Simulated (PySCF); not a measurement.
**Which orbitals make which state**

Species: C6H4O.
Geometry (GFN2-xTB, Å), atoms numbered from 1 in this order:
```xyz
11
C6H4O angstrom
C      2.8047    0.8712   -0.1634
C      1.6825    0.4592   -0.0330
C      0.3556    0.0462    0.1185
C     -0.2894   -1.1395    0.1767
C     -1.6670   -0.5505    0.3520
C     -0.9232    0.7994    0.2831
O     -1.2549    1.9436    0.3393
H      3.7894    1.2145   -0.2786
H      0.0400   -2.1606    0.1202
H     -2.1589   -0.7531    1.3035
H     -2.3733   -0.7276   -0.4592
```

Computed, not measured: TDDFT PBE0/def2-SVPD, vertical, gas phase, core orbitals frozen in the response in PySCF 2.14.0, density-fitted response routines.

Orbital energies (eV): HOMO-3 -9.94, HOMO-2 -8.75, HOMO-1 -7.60, HOMO -7.51, LUMO -2.02, LUMO+1 -0.25, LUMO+2 0.39.

Q: Among the lowest singlets, which states do these configurations lead, and at what energies: HOMO-1→LUMO+2, HOMO→LUMO, HOMO-1→LUMO+1, HOMO→LUMO+1, HOMO-1→LUMO, HOMO-2→LUMO?

A: 

```csv
state,leading configuration,weight,Δε (eV),E (eV),E − Δε (eV),f,other configurations
S1,HOMO→LUMO,0.94,5.48,3.77,-1.71,0.0000,–
S2,HOMO-1→LUMO,0.93,5.58,4.95,-0.63,0.127,–
S3,HOMO-2→LUMO,0.67,6.73,5.07,-1.66,0.0000,H→L+1 (28%)
S4,HOMO→LUMO+1,0.66,7.26,5.67,-1.59,0.0008,H-2→L (29%)
S5,HOMO-1→LUMO+1,0.70,7.35,6.08,-1.27,0.072,H→L+2 (19%)
S6,HOMO-1→LUMO+2,0.88,7.99,6.23,-1.76,0.0000,–
```

E − Δε runs from -1.76 to -0.63 eV. Among themselves, these states come in the order of their orbital differences. Δε is the difference of the two orbital energies.

Q: Pair triplets and singlets of the same leading configuration (75% or more in both) and give the splittings.

A: 

```csv
configuration,triplet,E(T) (eV),singlet,E(S) (eV),E(S) − E(T) (eV)
HOMO-1→LUMO,T1,3.08,S2,4.95,+1.87
HOMO→LUMO,T2,3.36,S1,3.77,+0.41
```

The 2 triplets are Tamm–Dancoff values, the singlets full response.

Summed over the main configurations (up to three a state, each over 8%) of all 6 singlets, the electron leaves HOMO-1 with weight 2.51, HOMO with weight 2.06 and HOMO-2 with weight 0.97.

Time and hardware: the TDDFT PBE0/def2-SVPD run behind this (11 atoms in its input) took 17 s on one thread of Intel Xeon Platinum 8488C, with a peak memory of 0.73 GiB. The host was shared, so the time is rough.
